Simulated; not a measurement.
Values are calculated unless marked as measured or tabulated.
Ionisation ladder of tin, from Sn I to Sn XXII. Each ion is in the ground configuration listed by NIST, and IE = E(next ion) - E(this ion). Code: a radial shooting solver on a logarithmic mesh with Libxc functionals. Model: scalar-relativistic Kohn-Sham, LDA (Slater exchange, VWN5 correlation), spin-polarised, spherical densities, finite nucleus; open shells are filled with parallel spins first (spin-orbit coupling, left out, can overturn this in heavy ions); Fermi nuclear charge, rms radius 4.6519 fm.

species       configuration  IE, Delta-SCF (eV)  -e(HOMO) (eV)     HOMO  <r> HOMO (bohr)  IE, NIST (eV)       kind  error (eV)
Sn I      [Kr] 4d10 5s2 5p2               7.444          4.244    5p up             3.18          7.344       exp.      +0.100
Sn II     [Kr] 4d10 5s2 5p1              14.428         10.814    5p up             2.87         14.633       exp.      -0.205
Sn III        [Kr] 4d10 5s2              31.170         26.532       5s             2.20         30.506       exp.      +0.664
Sn IV         [Kr] 4d10 5s1              41.835         36.938    5s up             2.11          40.74       exp.      +1.095
Sn V              [Kr] 4d10              77.038         67.916       4d             1.07          77.03       exp.      +0.008
Sn VI              [Kr] 4d9              95.964         86.359  4d down             1.04             94     theory      +1.964
Sn VII             [Kr] 4d8              115.79         105.76  4d down             1.01            113     theory        +2.9
Sn VIII            [Kr] 4d7              136.43         126.01  4d down            0.983            135     theory        +1.4
Sn IX              [Kr] 4d6              157.79         147.03  4d down            0.959            156     theory        +1.8
Sn X               [Kr] 4d5              185.77         174.30    4d up            0.932            184     theory        +1.8
Sn XI              [Kr] 4d4              209.24         197.43    4d up            0.912            208     theory        +1.2
Sn XII             [Kr] 4d3              233.37         221.25    4d up            0.894            232     theory        +1.4
Sn XIII            [Kr] 4d2              258.13         245.71    4d up            0.876            258     theory        +0.1
Sn XIV             [Kr] 4d1              283.46         270.76    4d up            0.859            282     theory        +1.5
Sn XV                  [Kr]              383.67         370.04       4p            0.791            379     theory        +4.7
Sn XVI    [Ar] 3d10 4s2 4p5              411.29         397.59  4p down            0.781            407     theory        +4.3
Sn XVII   [Ar] 3d10 4s2 4p4              438.91         425.26  4p down            0.772            437     theory        +1.9
Sn XVIII  [Ar] 3d10 4s2 4p3              474.13         459.74    4p up            0.761            466     theory        +8.1
Sn XIX    [Ar] 3d10 4s2 4p2              503.29         488.84    4p up            0.753            506     theory        -2.7
Sn XX     [Ar] 3d10 4s2 4p1              532.37         518.02    4p up            0.744            537     theory        -4.6
Sn XXI        [Ar] 3d10 4s2              612.92         598.73       4s            0.714            608     theory        +4.9
Sn XXII       [Ar] 3d10 4s1              646.08         631.87    4s up            0.707          642.4  semi-emp.        +3.7

Reference values: NIST Atomic Spectra Database (exp. = measured, semi-emp. = semi-empirical, theory = theoretical value adopted there). The ionisation energy per charge of the ion left behind rises most, in proportion, at Sn V ([Kr] 4d10), from 10.459 to 15.408 eV. Against the entries that are not theoretical the mean signed error is +0.9 % and the largest +2.7 %. Open shells are spherical and high-spin; term and fine-structure splittings are not resolved. Spin-orbit splitting is averaged out at the scalar-relativistic level.

Timing: 23 timed runs behind this needed 0.11 to 0.19 s of wall time each (median 0.14 s), on one thread (processor not recorded).
